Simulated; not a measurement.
Reactions of CH5BClNO, SMILES `OCNBCl`.

Isolated molecules relaxed with PBE0-D4/def2-TZVP; ΔE leaves out vibrations. CCSD(T)/CBS adds triple-zeta CCSD(T) − MP2 to the extrapolated MP2 energy (def2 sets, frozen cores). This one scheme is used for every species, atoms too. DFT in def2-TZVPP. No spin–orbit coupling; open shells (•) take unrestricted orbitals. Spin–orbit coupling would lower the free atoms: a little for B, C, Cl, O. One conformer a species, not always the lowest.

```tsv
reaction	ωB97M-V (kJ/mol)	ωB97X-V (kJ/mol)
`OCNBCl` → `NB(Cl)CO`	-49	-46
`OCNBCl` + `C[SiH2]N` → `C[SiH2]NCO` + `NBCl`	-9	-9
`OCNBCl` → B• + C• + Cl• + 5 H• + N• + O•	3810	3798
`OCNBCl` + `OBS` → `OBSCO` + `NBCl`	-12	-10
`OCNBCl` + CH₄ → `CBNCO` + HCl	82	83
`OCNBCl` + H₂O → `OBNCO` + HCl	-30	-29
`OCNBCl` + H₂ → `CNBCl` + H₂O	-89	-86
`OCNBCl` + H₂ → `BNCO` + HCl	59	58
`OCNBCl` + H–F → `OCNBF` + HCl	-48	-49
```

Question: Give the CCSD(T)/CBS values in the same order. (Estimate.)

Answer: Computed: -47, -7, 3779, -11, 81, -25, -95, 58, -41 kJ/mol.

Largest T1 diagnostic: 0.014, for B•.

Wall-clock times of runs on species here: CCSD(T)/def2-TZVPP single point (17 runs), 0.1 s to 2.7 min each. They ran on 2 to 4 threads of various AMD EPYC, Arm Neoverse and Intel Xeon processors (where recorded), plus one NVIDIA H100 GPU for 2 of the runs. Some shared hosts and GPUs; development build.
